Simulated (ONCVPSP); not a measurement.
# Configuration tests for thorium (Th) (ONCV)

* Element: thorium
* Generator: ONCVPSP 4.0.1
* Type: optimised norm-conserving Vanderbilt (ONCV)
* Functional: PBE
* Relativity: scalar-relativistic
* Frozen core: [Xe] 4f14 5d10
* Valence charge: 12
* Reference configuration: 6s2 6p6 6d2 7s1 7p1
* Partial waves: 6s+7s: rc 2.45 bohr, ncon 4, nbas 7, qcut 5.4 1/bohr, 3 projectors, debl 2.6 Ha; 6p+7p: rc 2.65 bohr, ncon 4, nbas 9, qcut 6.4 1/bohr, 2 projectors; 6d: rc 3.55 bohr, ncon 4, nbas 9, qcut 5.1 1/bohr, 2 projectors, debl 3.6 Ha; f scattering state at 0.12 Ha: rc 2.85 bohr, ncon 5, nbas 8, qcut 4 1/bohr, 2 projectors, debl 3.3 Ha
* Local potential: polynomial inside 1.85 bohr (lpopt 5, dvloc0 2 Ha)
* Core correction: none

In the f channel the program set the typed energies aside and used -0.187, 3.113 Ha.

Energies are relative to the spin-unpolarised reference configuration 6s2 6p6 6d2 7s1 7p1; without spin polarisation the order of configurations can differ from experiment.

```json
{"valence configuration": "6s2 6p6 6d2 7s0 7p0", "charge": "+2", "ΔE all-electron (eV)": "15.812", "error AE − PS (meV)": "-6.2"}
{"valence configuration": "6s2 6p6 6d3 7s0 7p0", "charge": "+1", "ΔE all-electron (eV)": "4.541", "error AE − PS (meV)": "-16"}
```

Task: What are ΔE and the potential's error for 6s2 6p6 6d2 7s2 7p0?

Result: ΔE = -3.258 eV all-electron; the error (AE − PS) is +0.3 meV.

Task: What are ΔE and the potential's error for 6s2 6p6 6d2 7s1 7p0?

Result: ΔE = 3.629 eV all-electron; the error (AE − PS) is -1.9 meV.

Levels in the configuration 6s2 6p6 6d2 7s1 7p0:

```tsv
level	all-electron (eV)	pseudo (eV)
6s	-51.901	-51.905
6p	-29.331	-29.331
6d	-8.652	-8.650
7s	-9.457	-9.458
```

The ONCVPSP run behind this took 4.9 s on one thread (processor not recorded).
